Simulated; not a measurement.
Gas-phase electronic energies from the program, PBE0-D4/def2-TZVP geometries. CBS: MP2 limit from def2 TZ/QZ plus the TZ coupled-cluster correction, frozen cores. This one scheme is used for every species. DFT in def2-TZVPP. def2 core potentials past Kr. For Mo outer-core shells are correlated without core-valence functions, which leaves a few kJ/mol of doubt a bond. Each species was taken in one conformer, which may not be the lowest.

Reaction (ligand exchange at a Mo–O bond): `C[O][Mo](=[O])(=[S])[Cl]` + NH₃ → `[NH2][Mo](=[O])(=[S])[Cl]` + CH₃OH

```csv
level,ΔE (kJ/mol)
PBE0-D4,32.5
BHLYP-D4,34.7
MP2/def2-TZVPP,37.8
SCS-MP2/def2-QZVPP,36.3
```

(1) What does CCSD(T)/CBS give? (Best estimate.)

Largest T1 diagnostic among the species: 0.024, so the coupled-cluster value is less sure than usual.

## Answers

(1) The program gave: +34.2 kJ/mol. The listed levels differ from it by -1.7, 0.5, 3.6, 2.1 kJ/mol.

From PBE to PBE0 (25 % exact exchange), in def2-TZVPP and without D4, ΔE moves by −4.5 kJ/mol. Leaving LDA and LC-ωPBE aside and taking each functional with its dispersion term where it has one, the values, not all of them listed here, spread over 10.7 kJ/mol, from HSE06-D4 to B97M-V. In def2-TZVPP, CCSD(T) changes the Hartree–Fock value by +4.9 kJ/mol (the triples alone add +3.5 kJ/mol) and MP2 changes it by +7.8 kJ/mol.

CCSD(T)/CBS has its own doubt, a few kJ/mol and more with outer-core shells, so smaller differences from it don't rank the levels.

Wall-clock times of runs on species here (4 to 9 atoms): LC-wPBE/def2-TZVPP single point (2 runs), 0.75 to 3.1 s each on 2 to 4 threads; HSE06-D4/def2-TZVPP single point, 4 s on 4 threads; MP2/def2-QZVPP single point (2 runs), 20 to 28 s each on 4 threads; CCSD(T)/def2-TZVPP single point (4 runs), 1.6 s to 5.3 min each on 2 to 4 threads. They ran on AMD EPYC 7R13 or Intel Xeon Platinum 8488C (where recorded). Some hosts were shared with other jobs. The program was a development build.
